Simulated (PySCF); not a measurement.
**Correlation energy of Bi (bismuth, neutral)**

[Xe] 4f14 5d10 6s1 6p3 6d1, high-spin 6D determinant (an excited configuration). Computed with PySCF 2.14 in aug-cc-pVQZ-DK3, with scalar relativity by spin-free X2C-1e. Frozen: [Xe] 4f14 5d10; 5 electrons correlated.

| level | correlation energy (mhartree) |
| --- | --- |
| CCSD | -27.66 |
| (T) | -0.52 |
| CCSD(T) | -28.18 |

Diagnostics: T1 = 0.0048, D1 = 0.0102, largest double amplitude 0.026.

**Question.** Is a single reference adequate?

**Answer.** Yes, within this model without spin-orbit coupling: T1 lies below 0.03 and no double amplitude reaches 0.07.

Spin-orbit coupling is strong in this species, so the high-spin LS determinant is a model state.
